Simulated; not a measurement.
iodine (I2), singlet, at a GFN2-xTB geometry (core potentials on I); the program with HF/def2-SVP.

A correct input:

Input for the program:
Input:
```yaml
crystal:
  periodic: [false, false, false]
  atoms:
    - {symbol: I, position_ang: [-0.00000000, -0.00000000, -1.33192124]}
    - {symbol: I, position_ang: [0.00000000, 0.00000000, 1.33192124]}
basis:
  gaussian:
    orbitals: def2-SVP
hamiltonian:
  xc: hf
```

It converges to -593.31616 Eh.

Edit:
```diff
 crystal:
-  periodic: [false, false, false]
   atoms:
```

Q: Predict the outcome of the edited job.

A: periodic was left out. The program stops before any SCF cycle: `Error: YAML parse error: error: line 2 column 3: crystal: missing field 'lattice' (a structure is typed as 'lattice' and 'atoms', a molecule's as 'atoms' in Å alone, or read from a run's directory, 'checkpoint')`.

Edit:
```diff
   xc: hf
+magnetization: {spin_polarized: true, initial_magnetization: 2}
```

Q: What does the program do after this edit?

A: 2 unpaired electrons were typed, another state of the same parity. The run ends without an error, but with the wrong result: -593.24872 Eh against -593.31616 Eh for the correct input (42.32 kcal/mol). Signs: <S^2> 2.02 in place of 0.00.

Edit:
```diff
 crystal:
-  periodic: [false, false, false]
+  periodic: [true, true, true]
   atoms:
```

Q: What does the program do after this edit?

A: periodic was left true beside a Gaussian basis. The program stops before any SCF cycle: `Error: YAML parse error: error: line 2 column 3: crystal: missing field 'lattice' (a structure is typed as 'lattice' and 'atoms', a molecule's as 'atoms' in Å alone, or read from a run's directory, 'checkpoint')`.

Edit:
```diff
   xc: hf
+total_charge: 0.5
```

Q: What happens when this is run?

A: The charge isn't a whole number. The program stops before any SCF cycle: `Error: invalid value for 'total_charge': a molecule in open space takes a whole number`.
